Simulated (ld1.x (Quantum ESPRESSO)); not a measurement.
# Before and after: TM potential for U

uranium, norm-conserving Troullier–Martins (Kleinman–Bylander form), made with ld1.x (Quantum ESPRESSO) 7.5 (PBE, scalar-relativistic). Core [Xe] 4f14 5d10, reference 5f2 6s2 6p6 6d2 7s2 7p0. Waves: 6p (bound): rc 1.95 bohr; 6d (bound): rc 3.60 bohr; 5f (bound): rc 1.55 bohr; 6s (bound): rc 1.50 bohr. Local part: the s channel. Core correction: none.

Occupied shells without a wave of their own: 7s. They enter only through the test configuration that unscreens the potential.

All-electron outer shells of the reference configuration (PBE, scalar-relativistic, ld1.x):

| shell | level (eV) | outermost node (bohr) | outermost maximum (bohr) |
| --- | --- | --- | --- |
| 5p | -211.75 | 0.41 | 0.71 |
| 5d | -103.25 | 0.43 | 0.79 |
| 6s | -50.63 | 0.78 | 1.34 |
| 6p | -25.30 | 0.88 | 1.59 |
| 5f | -6.34 | 0.44 | 1.04 |
| 7s | -4.59 | 1.73 | 3.37 |
| 6d | -3.10 | 1.07 | 2.29 |
| 7p | -1.22 | 2.17 | 4.79 |

Change: core [Rn], valence charge 6; reference 5f3 6d2 7s1 7p0; waves now 7s (bound): rc 2.60 bohr; 7p (bound): rc 3.20 bohr; 6d (bound): rc 4.05 bohr; 5f (bound): rc 1.80 bohr; local potential all-electron potential smoothed inside 1.80 bohr (lloc = -2); core correction a·sin(br)/r model core, default radius (core density twice the valence density).

Cutoffs: the cutoffs (Ry, on a coarse ladder) from which the occupation-weighted sum of valence levels, in a spherical-Bessel basis at the reference potential, stays within 10 and 1 mRy of its value at 400 Ry; they do not see the model core or the augmentation charge, which bear on the density cutoff. Errors are all-electron minus pseudo energies relative to the spin-unpolarised reference configuration.

Task: What does the change do?

Result: The potential gets softer (100 Ry and 110 Ry → 90 Ry and 100 Ry); a bound ghost appears in p, s, which as a rule spoils a file. The shells moved into the core no longer need plane waves of their own. Several settings change at once here, so the effects cannot be laid on one of them.

```tsv
quantity	base	changed
cutoff, loose	100 Ry	90 Ry
cutoff, tight	110 Ry	100 Ry
bound ghosts	none	s, p
largest miss of a reference level, eV	0.08	0.00
largest error over its own tests, meV	-452	-528
```

Base: The 7s level has no wave, so the channel is fitted at the deeper level alone: the likely source of the large errors. A true bound ghost makes a file unfit for plane-wave use even where its test errors are small: the radial tests pick states by their node count and pass the ghost by.

Of two timed runs behind this, the shorter took 4 s of wall time and the longer 5.5 s, on one thread (processor not recorded).
